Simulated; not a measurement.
N I, 7 electrons, occupied as [He] 2s1.5 2p3 3s0.5 (fractional occupations, a model configuration).

Method: scalar-relativistic Kohn-Sham, PBE, spin-polarised, spherical densities, finite nucleus; open shells are filled with parallel spins first; Fermi nuclear charge, rms radius 2.5582 fm; computed with a radial shooting solver on a logarithmic mesh with Libxc functionals.

Energy parts (hartree):
total: -54.28077
kinetic: 54.20868
electron-nucleus: -126.82532
Hartree: 24.96332
exchange-correlation: -6.62745

Orbitals (lengths in bohr, moments of r in powers of bohr; r(max) is where P^2 peaks):
orbital  occ.  eigenvalue (hartree)    <r^2>  r(max)
1s up       1             -14.31567  0.07167  0.1483
1s down     1             -14.23990  0.07113  0.1481
2s up       1              -0.89652    1.928  0.9961
2s down   0.5              -0.66264    2.172   1.016
2p up       3              -0.46402    2.281  0.9364
2p down     0              -0.24892    3.048  0.9740
3s up     0.5              -0.05926    41.50   4.926
3p up       0              -0.02284    85.12   6.787

The highest occupied level is 3s up at -1.612 eV. The configuration is held as typed, so some empty levels lie below it. The electron density at the nucleus is 209.8 e/bohr^3 (large components only). The density falls to 0.001 e/bohr^3 at r = 3.47 bohr.

Time and hardware: the calculation behind this took 0.11 s on one thread (processor not recorded).
